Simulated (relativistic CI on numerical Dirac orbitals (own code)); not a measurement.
Computed by Dirac-Coulomb-Breit CI, orbitals from a KLI potential per configuration, model QED (radiative potential, 1s self-energy scaled to tabulated hydrogen-like ionisation energies), unscaled Slater integrals (own radial code, finite nucleus).

The strongest absorption lines from the ground level of an ion, among the configurations computed and to levels below about 9630 eV (vacuum wavelength in nm, gf): 0.17405 (0.078), 0.17819 (0.071), 0.23758 (0.21), 0.24766 (0.002), 0.25376 (0.26), 0.49850 (0.00028), 1.1962 (0.76), 6.0962 (0.049).

Question: Which ion is it?
A. Fr LXXVI
B. Re LXIV
C. Tl LXX
D. Fr LXXIV

Answer: A. Fr LXXVI has 12 electrons and the ground level 3s2 1S_0; the strongest line goes to 3s.3p 1P°_1. The pattern of lines fixes the number of electrons, and along that sequence the line energies rise steadily with the charge (about as its square where n changes within one kind of shell, about linearly where n is kept but much faster in heavy ions where fine structure, which grows about as Z⁴, sets the gap, and irregularly where shells cross), which fixes Z. Configurations outside the model, such as inner-shell arrays, can give stronger lines. At this charge energies of transitions that change n are usually good to better than 1 %, and those within a shell (Δn = 0) to a few per cent.

LS names give the leading component of a level, which can be under half, so a name can repeat, a term be missing and a line seem to break the LS rules.

Timing: the run behind this took 0.7 s of wall time on one thread (processor not recorded).
